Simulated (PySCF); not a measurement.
**SiGeH6O**

SiGeH6O is a small molecule, neutral, singlet. The structure, one conformer, was relaxed in the gas phase by PBE0-D3(BJ)/def2-SVP. No frequency run checks that it is a minimum.

SMILES: [OH][GeH2][SiH3]

```xyz
9

Ge    0.797   -0.429    0.170
Si   -1.208    0.838    0.346
O     0.857   -0.930   -1.548
H     2.055    0.406    0.513
H     0.790   -1.682    1.079
H    -2.379   -0.004   -0.041
H    -1.378    1.294    1.760
H    -1.134    2.033   -0.547
H     1.645   -1.445   -1.753
```
(Å; atoms numbered from 1)

Shieldings: GIAO PBE0/pcSseg-2. Shifts are against computed references at the same level: H TMS (σ 31.24 ppm), Si TMS (σ 341.3 ppm). Core levels by delta-SCF with SCAN, pcX-2 on the ionised atom and pcseg-1 elsewhere, spin-free X2C (2p3/2 is the spin-free 2p value less a third of a first-order spin-orbit splitting); from the vacuum level, for chosen atoms.

(1) Give the shieldings and core levels atom by atom.

(2) By CAM-B3LYP/def2-SVPD (TDDFT singlets, Tamm-Dancoff triplets, ionisation by delta-SCF), where does absorption start, and what does vertical ionisation take?

## Answers

(1) 
| atoms | bonded to | σ (ppm) | δ (ppm) | core level (eV) |
| --- | --- | --- | --- | --- |
| Ge1 | 1 O + 1 Si + 2 H | 1394.4 | - | - |
| Si2 | 1 Ge + 3 H | 445.0 | -103.7 | 2p3/2 106.75 |
| O3 | 1 Ge + 1 H | 342.6 | - | 1s 537.90 |
| H4 H5 | 1 Ge | 25.77 | 5.47 | - |
| H6 H7 H8 | 1 Si | 27.54 | 3.70 | - |
| H9 | 1 O | 31.67 | -0.42 | - |

Values are those of this one static structure, with the three H of a rotating XH3 group averaged; atoms that internal rotation interchanges would show their mean in an NMR spectrum.

(2) The lowest singlet lies at 6.61 eV (f 0.003), the strongest of the first 6 at 7.98 eV (f 0.352), the lowest triplet at 6.10 eV; vertical ionisation takes 10.49 eV.

Shieldings and excitations lack spin-orbit coupling, which matters at and next to atoms heavier than Zn.

Cost: 3 timed runs behind this (inputs of 9 atoms) took 8.8 to 38 s of wall time each, on one thread of Arm Neoverse V2. For example: PBE0/pcSseg-2 NMR shielding, 21 s; TDDFT CAM-B3LYP/def2-SVPD, 38 s. Each time covers all that its run computed. The hosts were shared, so the times are rough.
